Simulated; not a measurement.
Species: the berkelium ion Bk3+. Configuration: [Xe] 4f14 5d10 5f8 6s1.5 6p6 7p0.5 (fractional occupations, a model configuration). Method: scalar-relativistic Kohn-Sham, exchange-only B88, spin-polarised, spherical densities, finite nucleus; open shells are filled with parallel spins first (spin-orbit coupling, left out, can overturn this in heavy ions); Fermi nuclear charge, rms radius 5.82 fm (estimated from 0.836 A^(1/3) + 0.57 fm); computed with a radial shooting solver on a logarithmic mesh with Libxc functionals.

X-ray form factor f0, the Fourier transform of the density (f0(0) = 94):

sin(theta)/lambda (1/angstrom),f0 (electrons)
0.05,93.000
0.1,90.296
0.15,86.492
0.2,82.112
0.25,77.538
0.3,73.057
0.4,65.019
0.5,58.419
0.6,52.960
0.8,44.318
1,37.797
1.25,31.558
1.5,26.549
2,19.191

Timing: the calculation behind this needed 0.46 s on one thread (processor not recorded).
